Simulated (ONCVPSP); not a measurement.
## polonium (Po), ONCV: configuration errors across variants

```
Element                 : polonium
Generator               : ONCVPSP 4.0.1
Type                    : optimised norm-conserving Vanderbilt (ONCV)
Functional              : PBEsol
Relativity              : fully relativistic
Frozen core             : [Kr] 4d10 4f14
Valence charge          : 24
Reference configuration : 5s2 5p6 5d10 6s2 6p4
Partial waves           : 5s+6s: rc 1.55 bohr, ncon 4, nbas 7, qcut 6.8 1/bohr, 3 projectors, debl 1.1 Ha; 5p+6p: rc 1.55 bohr, ncon 4, nbas 7, qcut 8.8 1/bohr, 2 projectors; 5d: rc 1.75 bohr, ncon 3, nbas 8, qcut 7 1/bohr, 2 projectors, debl 3.1 Ha; f scattering state at 0.07 Ha: rc 1.35 bohr, ncon 3, nbas 7, qcut 8 1/bohr, 3 projectors, debl 1.8 Ha
Local potential         : polynomial inside 1.20 bohr (lpopt 5, dvloc0 3 Ha)
Core correction         : none
```

Open shells are filled in proportion to 2j + 1.

All-electron excitation energies from the reference (eV): (1) 5s2 5p6 5d10 6s2 6p3 9.426; (2) 5s2 5p6 5d10 6s2 6p2 26.679; (3) 5s2 5p6 5d10 6s2 6p1 52.486; (4) 5s1 5p6 5d10 6s2 6p4 179.723.

A true bound ghost makes a file unfit for plane-wave use even where its test errors are small: the radial tests pick states by their node count and pass the ghost by.

Errors AE − PS in meV (a dash: test not solved or not reliable):

```tsv
change	(1)	(2)	(3)	(4)	bound ghosts	GHOST(+) flags above zero
base	+0.3	+0.5	-0.3	-871	s, f7/2, f5/2	s, d3/2, f5/2
s: debl 0.7	+0.3	+0.5	-0.3	-873	s, f7/2, f5/2	s, d3/2, f5/2
s: debl 1.35	+0.3	+0.5	-0.3	-871	f7/2, f5/2	s, d3/2, f5/2
s: debl 4.7	+0.3	+0.5	-0.2	-868	f7/2, f5/2	s, d3/2, f5/2
```

**Question.** Give the same row for: s: debl 2.65.

**Answer.** +0.3, +0.5, -0.2, -871; bound ghosts: f7/2, f5/2; GHOST(+) flags above zero: s, d3/2, f5/2.

Time and hardware: 5 timed runs behind this took 9.6 to 9.9 s of wall time each (median 9.8 s), on one thread (processor not recorded).
